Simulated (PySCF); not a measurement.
Isomers of C8H17P, mass 144.107 u with the commonest isotopes. The calculation used PBE0/pcSseg-1 in PySCF (dipole) on a GFN2-xTB geometry, gas phase. One conformer each, none proved a minimum here; rigid rotors.

Task: Order these by out-of-plane moment Σ m c² = (Ia + Ib − Ic)/2, smallest first.
A. `[CH3:1][CH2:2][P:3]([CH:4]([CH3:5])[CH3:6])[CH:7]1[CH2:8][CH2:9]1` with C1–C2–P3–C4 -170°, C2–P3–C4–C5 -73°, C2–P3–C7–C8 163°
B. `[CH3:1][C:2]([CH3:3])([CH3:4])[CH:5]1[CH2:6][P:7]([CH3:8])[CH2:9]1` with C2–C5–C6–P7 -141°, C5–C6–P7–C8 -84°, C6–P7–C9–C5 -13°, C2–C5–C9–P7 141°
C. `[CH2:1]=[CH:2][P:3]([CH2:4][CH2:5][CH3:6])[CH:7]([CH3:8])[CH3:9]` with C1–C2–P3–C4 -127°, C2–P3–C4–C5 71°, P3–C4–C5–C6 179°, C2–P3–C7–C8 -68°
D. `[CH2:1]=[CH:2][P@@:3](=[CH2:4])([CH3:5])[C:6]([CH3:7])([CH3:8])[CH3:9]` with C1–C2–P3–C4 -7°
E. `C=C[PH](C=C)(CC)CC`

Result: A (28.57 u·Å²), C (32.82 u·Å²), B (92.30 u·Å²), D (120.52 u·Å²), E (137.98 u·Å²).

Task: Order these by rotational constant C, smallest first.
A. `[CH3:1][C:2]([CH3:3])([CH3:4])[CH:5]1[CH2:6][P:7]([CH3:8])[CH2:9]1` with C2–C5–C6–P7 -141°, C5–C6–P7–C8 -84°, C6–P7–C9–C5 -13°, C2–C5–C9–P7 141°
B. `[CH2:1]=[CH:2][P@@:3](=[CH2:4])([CH3:5])[C:6]([CH3:7])([CH3:8])[CH3:9]` with C1–C2–P3–C4 -7°
C. `[CH2:1]=[CH:2][P:3]([CH2:4][CH2:5][CH3:6])[CH:7]([CH3:8])[CH3:9]` with C1–C2–P3–C4 -127°, C2–P3–C4–C5 71°, P3–C4–C5–C6 179°, C2–P3–C7–C8 -68°
D. `CC[PH](C=C)(CC)C=C`
E. `[CH3:1][CH2:2][P:3]([CH:4]([CH3:5])[CH3:6])[CH:7]1[CH2:8][CH2:9]1` with C1–C2–P3–C4 -170°, C2–P3–C4–C5 -73°, C2–P3–C7–C8 163°

Result: C (627.0 MHz), E (725.8 MHz), A (779.8 MHz), D (930.7 MHz), B (996.4 MHz).

Task: Order these by rotational constant A, smallest first.
A. `[CH2:1]=[CH:2][P@@:3](=[CH2:4])([CH3:5])[C:6]([CH3:7])([CH3:8])[CH3:9]` with C1–C2–P3–C4 -7°
B. `C=C[PH](C=C)(CC)CC`
C. `[CH3:1][CH2:2][P:3]([CH:4]([CH3:5])[CH3:6])[CH:7]1[CH2:8][CH2:9]1` with C1–C2–P3–C4 -170°, C2–P3–C4–C5 -73°, C2–P3–C7–C8 163°
D. `[CH2:1]=[CH:2][P:3]([CH2:4][CH2:5][CH3:6])[CH:7]([CH3:8])[CH3:9]` with C1–C2–P3–C4 -127°, C2–P3–C4–C5 71°, P3–C4–C5–C6 179°, C2–P3–C7–C8 -68°
E. `[CH3:1][C:2]([CH3:3])([CH3:4])[CH:5]1[CH2:6][P:7]([CH3:8])[CH2:9]1` with C2–C5–C6–P7 -141°, C5–C6–P7–C8 -84°, C6–P7–C9–C5 -13°, C2–C5–C9–P7 141°

Result: B (1385 MHz), C (1579 MHz), D (1725 MHz), A (1777 MHz), E (2617 MHz).

```csv
SMILES,point group,Ia (u·Å²),Ib (u·Å²),Ic (u·Å²),κ,μa (D),μb (D),μc (D)
CP1CC(C(C)(C)C)C1,Cs,193.11,639.54,648.05,-0.99,0.85,0.00,1.14
C=C[P@@](=C)(C)C(C)(C)C,C1,284.35,463.88,507.18,-0.76,1.92,1.36,1.86
C=C[PH](C=C)(CC)CC,C1,364.87,454.10,543.01,-0.20,0.18,0.11,0.21
C=CP(CCC)C(C)C,C1,292.90,578.80,806.07,-0.55,0.17,0.08,1.12
CCP(C(C)C)C1CC1,C1,319.99,433.48,696.34,0.03,0.04,0.01,1.26
```

Cost: 5 timed runs behind this (PBE0/pcSseg-1 NMR shielding; inputs of 26 atoms) needed 61 s to 2.7 min of wall time each (median 90 s), on one thread of Arm Neoverse N1 or Arm Neoverse V1 (where recorded). Some hosts were shared with other jobs, which can slow a run.
